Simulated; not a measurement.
ZnEt2 (C4H10Zn). The state is a singlet with charge 0. Geometry PBE-D4/def2-SVP.

```xyz
15

C     1.1815   -1.5630    0.1101
C     1.4377   -2.2929   -1.2171
C    -1.1767    1.5707   -0.1139
C    -1.4418    2.2862    1.2195
Zn    0.0026    0.0038   -0.0043
H     0.7406   -2.2632    0.8553
H     2.1448   -1.2290    0.5576
H     2.1103   -3.1712   -1.0944
H     0.4999   -2.6746   -1.6738
H     1.9140   -1.6335   -1.9734
H    -2.1369    1.2404   -0.5707
H    -0.7319    2.2790   -0.8488
H    -2.1149    3.1649    1.1022
H    -1.9217    1.6182    1.9660
H    -0.5073    2.6642    1.6858
```

LC-ωPBE has ω = 0.4 bohr⁻¹. Another isomer (singlet) lies 0.23 eV lower at PBE0-D4/def2-TZVP; other spin states weren't run for this one.

**Question.** Estimate the orbital energies around the gap (eV) with revPBE-D4/def2-TZVP, r2SCAN-D4/def2-TZVP, PBE0-D4/def2-SVP, PBE0-D4/def2-TZVP, LC-ωPBE/def2-TZVP.

**Answer.** 
| orbital | revPBE-D4/def2-TZVP | r2SCAN-D4/def2-TZVP | PBE0-D4/def2-SVP | PBE0-D4/def2-TZVP | LC-ωPBE/def2-TZVP |
| --- | --- | --- | --- | --- | --- |
| HOMO−9 | -10.23 | -10.68 | -11.78 | -11.85 | -14.92 |
| HOMO−8 | -9.91 | -10.35 | -11.58 | -11.65 | -14.64 |
| HOMO−7 | -9.67 | -10.10 | -11.19 | -11.25 | -14.28 |
| HOMO−6 | -9.55 | -9.96 | -11.15 | -11.22 | -14.23 |
| HOMO−5 | -8.58 | -8.94 | -10.00 | -10.03 | -12.90 |
| HOMO−4 | -8.46 | -8.81 | -9.91 | -9.95 | -12.77 |
| HOMO−3 | -7.90 | -8.24 | -9.25 | -9.32 | -12.15 |
| HOMO−2 | -7.77 | -8.09 | -9.13 | -9.20 | -12.00 |
| HOMO−1 | -6.82 | -7.07 | -7.98 | -8.06 | -10.89 |
| HOMO | -5.36 | -5.61 | -6.43 | -6.51 | -9.17 |
| LUMO | -0.71 | -0.48 | 0.44 | -0.09 | 1.78 |
| LUMO+1 | -0.53 | -0.28 | 1.16 | 0.10 | 1.90 |
| LUMO+2 | -0.39 | -0.03 | 1.69 | 0.25 | 2.12 |
| LUMO+3 | 0.90 | 1.65 | 2.82 | 1.60 | 3.43 |
| LUMO+4 | 1.48 | 2.22 | 3.02 | 2.27 | 4.38 |
| LUMO+5 | 2.04 | 2.74 | 3.67 | 2.86 | 4.88 |

Wall times with 15 atoms in the input: PBE0-D4/def2-SVP single point, 1.7 s; revPBE-D4/def2-TZVP single point, 2 s; LC-wPBE/def2-TZVP single point, 2.8 s; PBE0-D4/def2-TZVP single point, 3.3 s; r2SCAN-D4/def2-TZVP single point, 3.7 s. They ran on 4 threads of AMD EPYC 7B13. Launch command: `dft run in.yaml --threads 4 --pin off --events-out ev --progress --plain --max-ram 4787MiB`. The times give a sense of scale, and aren't a controlled comparison. The hosts were shared with other jobs. The program was a development build.
